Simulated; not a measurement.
Consider the substitution at a C–C bond: `CC(C)CC(C)C` + `C[O][In]([OH])[OH]` → `C[O][In]([OH])[O]C(C)C` + `CC(C)C`.

Computed with an electronic-structure code on PBE0-D4/def2-TZVP structures; ΔE is electronic, products minus reactants. CBS: MP2 limit from def2 TZ/QZ plus the TZ coupled-cluster correction, frozen cores. DFT in def2-TZVPP. def2 core potentials past Kr. For In outer-core shells are correlated without core-valence functions, which leaves a few kJ/mol of doubt a bond. Each species was taken in one conformer, which may not be the lowest.

| species | PBE0 energy (Eh) |
| --- | --- |
| `CC(C)CC(C)C` | -276.14618 |
| `C[O][In]([OH])[OH]` | -456.77816 |
| `C[O][In]([OH])[O]C(C)C` | -574.60378 |
| `CC(C)C` | -158.31119 |

(1) Work out ΔE.

Largest T1 diagnostic among the species: 0.017.

## Answers

(1) ΔE = (-574.60378) + (-158.31119) − (-276.14618) − (-456.77816) = 0.00937 Eh = +0.25 eV. CCSD(T)/CBS gives +0.29 eV.

In def2-TZVPP, CCSD(T) changes the Hartree–Fock value by +0.08 eV (the triples alone add −0.01 eV) and MP2 changes it by +0.15 eV. From PBE to PBE0 (25 % exact exchange), in def2-TZVPP and without D4, ΔE moves by +0.05 eV.

Wall-clock time of a run on species here: PBE0-D4/def2-TZVP vibrational analysis, 83 s. It ran on 4 threads of Intel Xeon 6975P-C. Shared host; development build.
